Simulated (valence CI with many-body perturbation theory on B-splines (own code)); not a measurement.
**Lv⁸³⁺ in brief**

Method: configuration interaction combined with many-body perturbation theory (CI+MBPT): five valence electrons over a frozen Dirac-Fock core [Ar] 3d10, radial functions for each j: 9 s, 9 p, 8 d, 6 f, 3 g, 1 h, with the one-electron correlation potential Σ1 (screened to all orders), the two-electron term Σ2, the three-electron term Σ3, Breit, model QED; selected single and double excitations, second order for the rest (own B-spline code, finite nucleus).

The last digits are not significant, and no measured levels were compared; by estimate large intervals hold to a few tenths of a per cent, small ones and those within an open d or f shell to about a per cent. Among the levels kept, up to 620 cm⁻¹ of a level comes from second order outside the variational space, and about a tenth of that is noise between levels of different J, which matters for small intervals. The start configuration was taken from a lighter ion of the sequence.

Levels are named by their leading jj configuration (3d3/2^4 stands for four electrons in 3d with j = 3/2), which in mixed levels can hold well under half, so a name can repeat and another be missing.

Rates and lifetimes use the calculated energies. Strong lines usually hold to 10 to 20 %, long lifetimes can be off by a factor of two.

**Question.** What is the ground level?

**Answer.** (4s^2 4p1/2^2 4p3/2) J=3/2, composition 50 % 4s2.4p3 2P° + 28 % 4s2.4p3 2D° + 23 % 4s2.4p3 4S°, g = 1.322.

**Question.** What is the ionisation energy?

**Answer.** 7243.3 eV.

**Question.** Name the longest-lived excited levels whose lifetime is computed, and their main decay.

**Answer.** (4s^2 4p1/2 4p3/2 4d5/2) J=9/2 at 1690.5 eV lives 223 ps, mostly by E2 to (4s^2 4p1/2^2 4d5/2) J=5/2; (4s^2 4p1/2 4p3/2^2) J=1/2 at 1187.9 eV lives 101 ps, mostly by M1 to (4s^2 4p1/2^2 4p3/2) J=3/2; (4s^2 4p1/2 4p3/2 4d5/2) J=7/2 at 1680.1 eV lives 80.2 ps, mostly by M1 to (4s^2 4p1/2^2 4d5/2) J=5/2.

**Question.** How well does LS coupling describe the low levels?

**Answer.** Among the lowest 20 levels the leading LS term, summed over configurations, holds 55 % on average. For single configurations the figures are 55 % in LS and 98 % in jj coupling. Terms mix most in the J = 5/2 level at 532.2 eV, where the leading one holds 37 %.

**Question.** What are the static dipole polarisabilities of the lowest levels?

**Answer.** (4s^2 4p1/2^2 4p3/2) J=3/2 0.00242 (tensor 5.2e-05) bohr³, of which the core gives 0.000231.

**Question.** Among levels below 2088.9 eV, which E1 lines absorb most strongly from the ground level?

**Answer.** to (4s^2 4p1/2 4p3/2 4d3/2) J=5/2 at 0.8176 nm, f = 1.03; to (4s^2 4p1/2 4p3/2 4d3/2) J=3/2 at 0.8153 nm, f = 1.01; to (4s 4p1/2^2 4p3/2^2) J=3/2 at 0.8741 nm, f = 0.463.

**Question.** Where does the other parity begin?

**Answer.** At (4s^2 4p1/2^2 4d3/2) J=3/2, 315.4 eV.

Cost: the run behind this took 3.7 min of wall time on one thread of Intel Xeon 6975P-C (Granite Rapids). The host was shared, so the time is rough.
